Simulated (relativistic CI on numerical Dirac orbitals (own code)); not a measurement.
## Inner-shell lines of Sm²⁹⁺

Method of calculation: Dirac-Coulomb-Breit CI, separate exchange-only KLI orbitals for each configuration, QED by a radiative potential, valence Slater integrals scaled by 0.85 (own radial code, finite nucleus).

Configurations in the expansion (outside the closed core [Ne] 3s2 3d10): 3p⁶4s²4p³, 3p⁵4s²4p³4d, 3p⁵4s²4p³5s, 3p⁵4s²4p³5d, 3p⁶4s4p⁴, 3p⁵4s4p⁴5s. Levels of other configurations are missing.

The table holds the strongest lines. The upper levels have an inner-shell vacancy. Auger decay, open to those above the ionisation limit, is not computed, and radiative decays to configurations outside the model are missing too. Absolute energies can be off by a few tenths of a per cent, and at this charge the scaling can make term splittings too narrow, so close lines can change order. LS names give the leading component, which can be well under half, for lower levels too. Brackets number the levels in order of energy.

```csv
λ (Å),Upper,Lower,A (s⁻¹),gA (s⁻¹)
8.6852,3p⁵4s²4p³4d ⁴P5/2 [61],3p⁶4s²4p³ ⁴S°3/2 [2],9.39e+12,5.64e+13
8.67724,3p⁵4s²4p³4d ²F5/2 [66],3p⁶4s²4p³ ⁴S°3/2 [2],9.01e+12,5.41e+13
8.67676,3p⁵4s²4p³4d ²D3/2 [29],3p⁶4s²4p³ ²P°3/2 [1],1.44e+13,5.76e+13
8.67251,3p⁵4s²4p³4d ²D5/2 [79],3p⁶4s²4p³ ²D°5/2 [3],9.18e+12,5.51e+13
8.67249,3p⁵4s²4p³4d ²F7/2 [80],3p⁶4s²4p³ ²D°5/2 [3],2.18e+13,1.75e+14
8.66487,3p⁵4s²4p³4d ²D5/2 [127],3p⁶4s²4p³ ²P°3/2 [5],1.37e+13,8.22e+13
8.66482,3p⁵4s²4p³4d ²D5/2 [32],3p⁶4s²4p³ ²P°3/2 [1],2.15e+13,1.29e+14
8.65627,3p⁵4s²4p³4d ²D3/2 [97],3p⁶4s²4p³ ²P°1/2 [4],2.37e+13,9.49e+13
8.65303,3p⁵4s²4p³4d ⁴P5/2 [78],3p⁶4s²4p³ ⁴S°3/2 [2],7.75e+12,4.65e+13
8.64464,3p⁵4s²4p³4d ²P3/2 [137],3p⁶4s²4p³ ²P°3/2 [5],2.48e+13,9.93e+13
8.64077,3p⁵4s²4p³4d ²D5/2 [138],3p⁶4s²4p³ ²P°3/2 [5],8.34e+12,5.00e+13
7.99987,3p⁵4s²4p³4d ²D5/2 [149],3p⁶4s²4p³ ²P°3/2 [1],1.28e+13,7.69e+13
7.99475,3p⁵4s²4p³4d ²F7/2 [173],3p⁶4s²4p³ ²D°5/2 [3],1.26e+13,1.01e+14
7.94665,3p⁵4s²4p³4d ²D5/2 [214],3p⁶4s²4p³ ²P°3/2 [5],1.11e+13,6.68e+13
6.76983,3p⁵4s²4p³5d ²P3/2 [270],3p⁶4s²4p³ ²P°3/2 [1],1.51e+13,6.03e+13
6.76943,3p⁵4s²4p³5d ²D5/2 [271],3p⁶4s²4p³ ²P°3/2 [1],1.13e+13,6.80e+13
6.76602,3p⁵4s²4p³5d ²F7/2 [340],3p⁶4s²4p³ ²D°5/2 [3],8.27e+12,6.62e+13
6.76547,3p⁵4s²4p³5d ⁴P5/2 [322],3p⁶4s²4p³ ⁴S°3/2 [2],9.92e+12,5.95e+13
6.76442,3p⁵4s²4p³5d ²D5/2 [344],3p⁶4s²4p³ ²D°5/2 [3],1.25e+13,7.49e+13
6.76426,3p⁵4s²4p³5d ²P3/2 [345],3p⁶4s²4p³ ²D°5/2 [3],1.32e+13,5.28e+13
```

Run time: the run behind this took 3 s (wall time) on one thread (processor not recorded).
